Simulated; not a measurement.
Input:

Input:
```yaml
crystal:
  periodic: [false, false, false]
  atoms:
    - {symbol: Mg, position_ang: [0.00000000, 0.00000000, 0.00000000]}
    - {symbol: Cl, position_ang: [-0.00000000, -0.00000000, -2.17569806]}
    - {symbol: Cl, position_ang: [0.00000000, 0.00000000, 2.17569806]}
basis:
  gaussian:
    orbitals: def2-TZVP
hamiltonian:
  xc: {name: PBE0}
relax: {f_tol: 0.003, max_steps: 100}
```

Task: Predict the final energy.

Result: -1120.25022 Eh (PBE0/def2-TZVP). The basis has 106 functions.
